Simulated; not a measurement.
Ideal-gas functions of C2H4SSi, SMILES `[SiH3]C1=CS1` at 600 K and 1 bar, from a frequency run at PBE0-D4/def2-TZVP.

Molar mass 88.21 g/mol, point group Cs (symmetry number 1), electronic degeneracy 1, moments of inertia 37.192, 208.175, 239.439 u Å². Harmonic wavenumbers (cm⁻¹, unscaled): 127, 141, 197, 386, 645, 664, 667, 727, 765, 911, 929, 942, 983, 1820, 2237, 2246, 2247, 3297.

Use S(trans) = R[1.5 ln M + 2.5 ln T − 1.1517]; rotational temperatures θ = 24.2544 K / I; S(rot) = R[ln(√π/σ · √(T³/θAθBθC)) + 1.5]; for each mode x = 1.438777 ν̃/T, S = R[x/(eˣ − 1) − ln(1 − e⁻ˣ)] and H = RT x/(eˣ − 1); 1 cm⁻¹ = 0.0119627 kJ/mol; R = 8.31446 J/(mol·K).

Question: By hand: the entropy, in J/(mol·K).

Answer: Translation 179.3. Rotation: θ = 0.6521, 0.1165, 0.1013 K, giving 117.2. Vibration, mode by mode: 18.23, 17.37, 14.63, 9.25, 5.47, 5.27, 5.24, 4.67, 4.35, 3.30, 3.19, 3.11, 2.88, 0.57, 0.25, 0.24, 0.24, 0.03, in all 98.3. Electronic 0.0. Sum 394.8 J/(mol·K).

Question: By hand: H − E and G − E in kJ/mol, counted from the electronic energy.

Answer: Zero-point energy ½ × 19931 × 0.0119627 = 119.2; thermal vibration 31.1; translation, rotation and pV give 4 RT = 20.0. H − E = 170.3 kJ/mol, and G − E = 170.3 − 600 × 394.8/1000 = -66.6 kJ/mol.

Vibration gives 25 % of the entropy, 35.6 J/(mol·K) of it from the modes under 150 cm⁻¹: soft modes count most, and the harmonic formula is weakest for them.

Wall-clock times of runs on this molecule (8 atoms): PBE0-D4/def2-TZVP relaxation, 32 s; PBE0-D4/def2-TZVP vibrational analysis, 2.1 min. They ran on 2 threads of Arm Neoverse V1. The hosts were shared, so the times are rough. The program was a development build.
